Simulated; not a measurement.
Reactions of `COC(C)(F)F`.

Program: an electronic-structure code. Geometries: PBE0-D4/def2-TZVP. ΔE: electronic, gas phase. CCSD(T)/CBS adds triple-zeta CCSD(T) − MP2 to the extrapolated MP2 energy (def2 sets, frozen cores). This one scheme is used for every species. DFT in def2-TZVPP. For Ge, Se, Ti outer-core shells are correlated without core-valence functions, which leaves a few kJ/mol of doubt a bond. Scalar relativity is left out up to krypton. Each species was taken in one conformer, which may not be the lowest.

```json
{"reaction": "`COC(C)(F)F` + `N=S=O` → `CN=S=O` + `CC(O)(F)F`", "PBE0-D4 (kcal/mol)": "-11.5", "B2PLYP (kcal/mol)": "-11.1", "ωB97M-V (kcal/mol)": "-10.0", "CCSD/CBS(def2) (kcal/mol)": "-10.3"}
{"reaction": "`COC(C)(F)F` + H₂Se → `CC(F)(F)[SeH]` + CH₃OH", "PBE0-D4 (kcal/mol)": "9.4", "B2PLYP (kcal/mol)": "9.3", "ωB97M-V (kcal/mol)": "10.3", "CCSD/CBS(def2) (kcal/mol)": "9.3"}
{"reaction": "`COC(C)(F)F` + `[SH][Ge][Cl]` → `C[S][Ge][Cl]` + `COC(F)F`", "PBE0-D4 (kcal/mol)": "6.5", "B2PLYP (kcal/mol)": "6.6", "ωB97M-V (kcal/mol)": "8.4", "CCSD/CBS(def2) (kcal/mol)": "7.9"}
{"reaction": "`COC(C)(F)F` + `N=CS` → `CSC=N` + `COC(F)F`", "PBE0-D4 (kcal/mol)": "3.0", "B2PLYP (kcal/mol)": "3.1", "ωB97M-V (kcal/mol)": "4.4", "CCSD/CBS(def2) (kcal/mol)": "4.2"}
{"reaction": "`COC(C)(F)F` + `[OH][Ti]([OH])([F])[F]` → `C[O][Ti]([OH])([F])[F]` + `CC(O)(F)F`", "PBE0-D4 (kcal/mol)": "-5.4", "B2PLYP (kcal/mol)": "-6.1", "ωB97M-V (kcal/mol)": "-4.3", "CCSD/CBS(def2) (kcal/mol)": "-4.8"}
{"reaction": "`COC(C)(F)F` + H₂O → `COC(C)(O)F` + H–F", "PBE0-D4 (kcal/mol)": "0.1", "B2PLYP (kcal/mol)": "0.6", "ωB97M-V (kcal/mol)": "0.5", "CCSD/CBS(def2) (kcal/mol)": "-0.2"}
```

(1) Give the CCSD(T)/CBS values in the same order. (Estimate.)

Largest T1 diagnostic: 0.023, for `[OH][Ti]([OH])([F])[F]`.

Results:

(1) The program gave: -10.5, 8.8, 7.3, 3.9, -5.0, -0.5 kcal/mol.

Wall times of runs on species here (2 to 13 atoms): PBE0-D4/def2-TZVPP single point (17 runs), 0.15 to 3.9 s each on 2 to 4 threads, plus one NVIDIA H100 GPU for 2 of the runs; PBE0-D4/def2-TZVP vibrational analysis (13 runs), 0.8 s to 2.6 min each on 2 to 4 threads, plus one NVIDIA H100 GPU for 2 of the runs. They ran on various AMD EPYC, Arm Neoverse and Intel Xeon processors (where recorded). Some hosts and some GPUs were shared with other jobs. The program was a development build.
